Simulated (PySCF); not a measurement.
## Vertical ionisation from total energies

System: CH9AlO2Si2 (SMILES [CH3][Al]([O][SiH3])[O][SiH3]), singlet, geometry from GFN2-xTB (such geometries of metal compounds can be far from the true shape). Level: PySCF with CAMB3LYP/3-21G. Sums are taken with unrounded values, so a last digit can differ.

Total energies at one geometry, open shells unrestricted:

```
state                           E (Eh)
-------------------------  -----------
charge +0, multiplicity 1  -1010.01949
charge +1, multiplicity 2  -1009.65325
charge +0, multiplicity 3  -1009.76108
```

The neutral's highest filled level lies at -9.18 eV.

### Question
Work out the vertical ionisation energy, the singlet-triplet gap and compare with the orbital energy.

### Answer
IP = E(+1) - E(0) = 0.36623 Eh × 27.2114 eV/Eh = 9.97 eV. The triplet lies 0.25841 Eh = 7.03 eV above the singlet. The orbital estimate -ε(HOMO) = 9.18 eV lies 0.78 eV below this method's own energy difference; for the exact functional the two agree, and approximate functionals with little or no exact exchange put the level too high. All are values of this method in this basis, for the states on which the SCF converged; none is measured.
